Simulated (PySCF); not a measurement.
Here is a job for PySCF.
```python
from pyscf import gto, scf, cc

mol = gto.M(
    atom='''
O     0.441030    1.197487    0.476810
C     0.161636    0.062017    0.020882
N     0.951994   -0.887731   -0.386614
C    -1.335458   -0.321731   -0.096760
H    -1.850846    0.400130   -0.732209
H    -1.430953   -1.318667   -0.521020
H    -1.798838   -0.296964    0.890819
H     1.931371   -0.591985   -0.290499
''',
    basis='3-21g',
    charge=-1,
    spin=0,
    verbose=3,
)

mf = scf.RHF(mol)
mf.kernel()

mycc = cc.CCSD(mf)
mycc.kernel()
et = mycc.ccsd_t()
print('E(CCSD(T)) = %.10f' % (mycc.e_tot + et))
```

Problem. What does this run give for the number of basis functions, SCF-reference Mulliken (on the basis functions themselves) charges in atom order, MP2 correlation energy, SCF-reference HOMO energy, T1 diagnostic, SCF-reference HOMO-LUMO gap?

Solution. 
```json
{
 "number_of_basis_functions": "44",
 "SCF-reference Mulliken (on the basis functions themselves) charges in atom order": "O1 -0.81, C2 0.67, N3 -0.86, C4 -0.64, H5 0.15, H6 0.17, H7 0.15, H8 0.17",
 "MP2 correlation energy": "-0.4127 Eh",
 "SCF-reference HOMO energy": "-2.26 eV",
 "T1 diagnostic": "0.013",
 "SCF-reference HOMO-LUMO gap": "14.95 eV"
}
```
